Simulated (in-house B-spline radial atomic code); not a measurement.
Inner levels of darmstadtium as electrons are removed. A shift is the extra binding of the orbital against the neutral atom ([Rn] 5f14 6d9 7s1). Computed with a B-spline radial code for spherical atoms: non-relativistic Hartree-Fock, average of the configuration, point nuclei.

For ions that NIST doesn't list, the configuration is carried over from the isoelectronic series.

This level leaves out relativity, spin-orbit splitting included, which matters for heavy ions.

```json
{"ion": "Ds", "configuration": "[Rn] 5f14 6d9 7s1", "shift of 6s (eV)": "0", "shift of 4f (eV)": "0", "shift of 5f (eV)": "0", "radius of 6s (bohr)": "1.2337", "radius of 4f (bohr)": "0.25642", "radius of 5f (bohr)": "0.71675", "Σ<r²> (bohr²)": "88.267", "change of density at nucleus (bohr⁻³)": "-"}
{"ion": "Ds+", "configuration": "[Rn] 5f14 6d7 7s2", "shift of 6s (eV)": "14.534", "shift of 4f (eV)": "15.228", "shift of 5f (eV)": "15.155", "radius of 6s (bohr)": "1.2202", "radius of 4f (bohr)": "0.25642", "radius of 5f (bohr)": "0.71575", "Σ<r²> (bohr²)": "80.748", "change of density at nucleus (bohr⁻³)": "41.01"}
{"ion": "Ds2+", "configuration": "[Rn] 5f14 6d6 7s2", "shift of 6s (eV)": "26.598", "shift of 4f (eV)": "27.925", "shift of 5f (eV)": "27.753", "radius of 6s (bohr)": "1.2129", "radius of 4f (bohr)": "0.25641", "radius of 5f (bohr)": "0.71499", "Σ<r²> (bohr²)": "71.642", "change of density at nucleus (bohr⁻³)": "59.594"}
{"ion": "Ds3+", "configuration": "[Rn] 5f14 6d5 7s2", "shift of 6s (eV)": "39.578", "shift of 4f (eV)": "41.756", "shift of 5f (eV)": "41.429", "radius of 6s (bohr)": "1.2051", "radius of 4f (bohr)": "0.25641", "radius of 5f (bohr)": "0.71403", "Σ<r²> (bohr²)": "64.733", "change of density at nucleus (bohr⁻³)": "78.631"}
{"ion": "Ds4+", "configuration": "[Rn] 5f14 6d5 7s1", "shift of 6s (eV)": "49.264", "shift of 4f (eV)": "51.786", "shift of 5f (eV)": "51.39", "radius of 6s (bohr)": "1.2062", "radius of 4f (bohr)": "0.25641", "radius of 5f (bohr)": "0.71383", "Σ<r²> (bohr²)": "55.217", "change of density at nucleus (bohr⁻³)": "48.928"}
{"ion": "Ds5+", "configuration": "[Rn] 5f14 6d5", "shift of 6s (eV)": "59.503", "shift of 4f (eV)": "62.461", "shift of 5f (eV)": "61.976", "radius of 6s (bohr)": "1.2058", "radius of 4f (bohr)": "0.2564", "radius of 5f (bohr)": "0.71355", "Σ<r²> (bohr²)": "46.893", "change of density at nucleus (bohr⁻³)": "12.421"}
{"ion": "Ds6+", "configuration": "[Rn] 5f14 6d4", "shift of 6s (eV)": "?", "shift of 4f (eV)": "?", "shift of 5f (eV)": "?", "radius of 6s (bohr)": "?", "radius of 4f (bohr)": "?", "radius of 5f (bohr)": "?", "Σ<r²> (bohr²)": "?", "change of density at nucleus (bohr⁻³)": "?"}
{"ion": "Ds7+", "configuration": "[Rn] 5f14 6d3", "shift of 6s (eV)": "89.806", "shift of 4f (eV)": "95.622", "shift of 5f (eV)": "94.509", "radius of 6s (bohr)": "1.1881", "radius of 4f (bohr)": "0.25638", "radius of 5f (bohr)": "0.71068", "Σ<r²> (bohr²)": "39.909", "change of density at nucleus (bohr⁻³)": "31.017"}
{"ion": "Ds8+", "configuration": "[Rn] 5f14 6d2", "shift of 6s (eV)": "105.7", "shift of 4f (eV)": "113.29", "shift of 5f (eV)": "111.75", "radius of 6s (bohr)": "1.179", "radius of 4f (bohr)": "0.25637", "radius of 5f (bohr)": "0.70899", "Σ<r²> (bohr²)": "36.857", "change of density at nucleus (bohr⁻³)": "41.674"}
{"ion": "Ds9+", "configuration": "[Rn] 5f14 6d1", "shift of 6s (eV)": "?", "shift of 4f (eV)": "?", "shift of 5f (eV)": "?", "radius of 6s (bohr)": "?", "radius of 4f (bohr)": "?", "radius of 5f (bohr)": "?", "Σ<r²> (bohr²)": "?", "change of density at nucleus (bohr⁻³)": "?"}
{"ion": "Ds10+", "configuration": "[Rn] 5f14", "shift of 6s (eV)": "?", "shift of 4f (eV)": "?", "shift of 5f (eV)": "?", "radius of 6s (bohr)": "?", "radius of 4f (bohr)": "?", "radius of 5f (bohr)": "?", "Σ<r²> (bohr²)": "?", "change of density at nucleus (bohr⁻³)": "?"}
{"ion": "Ds11+", "configuration": "[Rn] 5f13", "shift of 6s (eV)": "160.64", "shift of 4f (eV)": "181.83", "shift of 5f (eV)": "175.5", "radius of 6s (bohr)": "1.1409", "radius of 4f (bohr)": "0.25649", "radius of 5f (bohr)": "0.69585", "Σ<r²> (bohr²)": "30.044", "change of density at nucleus (bohr⁻³)": "101.2"}
{"ion": "Ds12+", "configuration": "[Rn] 5f12", "shift of 6s (eV)": "182.99", "shift of 4f (eV)": "213.99", "shift of 5f (eV)": "203.69", "radius of 6s (bohr)": "1.1223", "radius of 4f (bohr)": "0.2564", "radius of 5f (bohr)": "0.68721", "Σ<r²> (bohr²)": "28.776", "change of density at nucleus (bohr⁻³)": "138.2"}
{"ion": "Ds13+", "configuration": "[Rn] 5f11", "shift of 6s (eV)": "205.83", "shift of 4f (eV)": "247.09", "shift of 5f (eV)": "232.58", "radius of 6s (bohr)": "1.1047", "radius of 4f (bohr)": "0.25629", "radius of 5f (bohr)": "0.67894", "Σ<r²> (bohr²)": "27.586", "change of density at nucleus (bohr⁻³)": "176.49"}
{"ion": "Ds14+", "configuration": "[Rn] 5f10", "shift of 6s (eV)": "229.14", "shift of 4f (eV)": "281.1", "shift of 5f (eV)": "262.12", "radius of 6s (bohr)": "1.088", "radius of 4f (bohr)": "0.25618", "radius of 5f (bohr)": "0.67101", "Σ<r²> (bohr²)": "26.466", "change of density at nucleus (bohr⁻³)": "216.06"}
{"ion": "Ds15+", "configuration": "[Rn] 5f9", "shift of 6s (eV)": "252.9", "shift of 4f (eV)": "316", "shift of 5f (eV)": "292.3", "radius of 6s (bohr)": "1.0721", "radius of 4f (bohr)": "0.25605", "radius of 5f (bohr)": "0.66338", "Σ<r²> (bohr²)": "25.407", "change of density at nucleus (bohr⁻³)": "256.92"}
{"ion": "Ds16+", "configuration": "[Rn] 5f8", "shift of 6s (eV)": "277.12", "shift of 4f (eV)": "351.76", "shift of 5f (eV)": "323.1", "radius of 6s (bohr)": "1.057", "radius of 4f (bohr)": "0.25591", "radius of 5f (bohr)": "0.65603", "Σ<r²> (bohr²)": "24.403", "change of density at nucleus (bohr⁻³)": "299.04"}
{"ion": "Ds17+", "configuration": "[Rn] 5f7", "shift of 6s (eV)": "301.77", "shift of 4f (eV)": "388.37", "shift of 5f (eV)": "354.51", "radius of 6s (bohr)": "1.0425", "radius of 4f (bohr)": "0.25575", "radius of 5f (bohr)": "0.64893", "Σ<r²> (bohr²)": "23.449", "change of density at nucleus (bohr⁻³)": "342.44"}
{"ion": "Ds18+", "configuration": "[Rn] 5f6", "shift of 6s (eV)": "326.85", "shift of 4f (eV)": "425.81", "shift of 5f (eV)": "386.52", "radius of 6s (bohr)": "1.0287", "radius of 4f (bohr)": "0.25559", "radius of 5f (bohr)": "0.64207", "Σ<r²> (bohr²)": "22.541", "change of density at nucleus (bohr⁻³)": "387.11"}
```

(1) Fill in the row of Ds6+.

(2) Fill in the row of Ds9+.

(3) Fill in the row of Ds10+.

## Answers

(1) shift of 6s (eV): 74.392; shift of 4f (eV): 78.663; shift of 5f (eV): 77.9; radius of 6s (bohr): 1.1971; radius of 4f (bohr): 0.25639; radius of 5f (bohr): 0.71221; Σ<r²> (bohr²): 43.234; change of density at nucleus (bohr⁻³): 21.241.

(2) shift of 6s (eV): 122.04; shift of 4f (eV): 131.64; shift of 5f (eV): 129.6; radius of 6s (bohr): 1.1699; radius of 4f (bohr): 0.25635; radius of 5f (bohr): 0.70714; Σ<r²> (bohr²): 34.032; change of density at nucleus (bohr⁻³): 53.178.

(3) shift of 6s (eV): 138.8; shift of 4f (eV): 150.63; shift of 5f (eV): 148; radius of 6s (bohr): 1.1607; radius of 4f (bohr): 0.25633; radius of 5f (bohr): 0.70515; Σ<r²> (bohr²): 31.401; change of density at nucleus (bohr⁻³): 65.511.

Timing: 19 timed runs behind this needed 0.09 to 0.32 s of wall time each (median 0.15 s), on one thread (processor not recorded).
